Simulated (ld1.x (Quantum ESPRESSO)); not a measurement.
## Pseudopotential generation for Hg (Z = 80): ultrasoft, PBEsol, non-relativistic.

- Element: mercury
- Generator: ld1.x (Quantum ESPRESSO) 7.5
- Type: ultrasoft
- Functional: PBEsol
- Relativity: non-relativistic
- Frozen core: [Kr] 4d10 4f14 5s2
- Valence charge: 18
- Reference configuration: 5p6 5d10 6s0 6p0 (charge +2)
- Partial waves: 6s (bound, empty): rcut 1.85, rcutus 2.30 bohr; 6s channel at 1.7 Ry: rcut 1.85, rcutus 2.30 bohr; 5p (bound): rcut 1.40, rcutus 1.65 bohr; 6p (bound, empty): rcut 1.40, rcutus 1.65 bohr; 5d (bound): rcut 2.05, rcutus 2.45 bohr; 5d channel at -1.75 Ry: rcut 2.05, rcutus 2.45 bohr
- Local potential: all-electron potential smoothed inside 2.15 bohr (lloc = -1)
- Core correction: a·sin(br)/r model core inside 1.70 bohr
- Augmentation charge: PSQ, inside the norm-conserving radii

All-electron outer shells of the reference configuration (PBEsol, non-relativistic, ld1.x):

```json
{"shell": "5s", "level (eV)": "-110.66", "outermost node (bohr)": "0.52", "outermost maximum (bohr)": "0.91"}
{"shell": "5p", "level (eV)": "-79.07", "outermost node (bohr)": "0.53", "outermost maximum (bohr)": "0.97"}
{"shell": "5d", "level (eV)": "-29.61", "outermost node (bohr)": "0.55", "outermost maximum (bohr)": "1.15"}
{"shell": "6s", "level (eV)": "-19.82", "outermost node (bohr)": "1.19", "outermost maximum (bohr)": "2.32"}
{"shell": "6p", "level (eV)": "-13.90", "outermost node (bohr)": "1.31", "outermost maximum (bohr)": "2.77"}
```

Calculated quality:

* Cutoffs needed: 35 Ry and 55 Ry (the cutoffs (Ry, on a coarse ladder) from which the occupation-weighted sum of valence levels, in a spherical-Bessel basis at the reference potential, stays within 10 and 1 mRy of its value at 400 Ry)
* Ghost test: no extra level below or beside the all-electron valence levels (s, p, d, f tested) (spherical-Bessel basis up to 400 Ry, 20 bohr box)
* Configuration tests: test run stopped at test 4 of 7 (negative rho)
* Lowest eigenvalue of the overlap operator: 0.11 (p channel)
* Density cutoff estimated by the generator: 223 Ry

Generation and tests took about 1.2 s on one core of a shared server CPU.
